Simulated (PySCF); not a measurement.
Here is a computed GFN2-xTB geometry (Å):
```
atom  x, y, z in Å
F1     2.6385    0.7942   -0.6858
C2     2.0604   -0.1061    0.1129
F3     2.4929    0.1211    1.3553
F4     2.5023   -1.3120   -0.2523
C5     0.5980   -0.0283    0.0326
C6    -0.5961    0.0312   -0.0381
C7    -2.0587    0.1072   -0.1175
F8    -2.6352   -0.7898    0.6861
F9    -2.5016    1.3142    0.2428
F10   -2.4916   -0.1270   -1.3586
```

Neutral, closed shell.

(1) Which heavy atoms are bonded, and with what formal order?

(2) Which species is it?

(3) Name the point group.

(4) Describe the place of each heavy atom.

(5) What is the arrangement about C2?

(6) What is the arrangement about C5?

Results:

(1) F1–C2 1.34 Å (single); C2–F3 1.34 Å (single); C2–F4 1.34 Å (single); C2–C5 1.47 Å (single); C5–C6 1.20 Å (triple); C6–C7 1.47 Å (single); C7–F8 1.34 Å (single); C7–F9 1.34 Å (single); C7–F10 1.34 Å (single).

(2) `FC(F)(F)C#CC(F)(F)F`, C4F6, CF3C≡CCF3. Among its features: alkyne, CF3 group and C–F bond.

(3) D3d (tolerance 0.08 Å).

(4) F1 (×6): fluorine of a CF3 group; C2/C7: CF3 carbon; C5/C6: alkyne carbon.

(5) It has 4 neighbours (F1, F3, F4, C5) and is tetrahedral (angles from 107.5° to 111.4°).

(6) It has 2 neighbours (C2, C6) and is linear (angle 179.7°).

Time and hardware: the B3LYP/pcJ-1 indirect spin-spin coupling run behind this (10 atoms in its input) took 81 s (wall time) on one thread (processor not recorded).
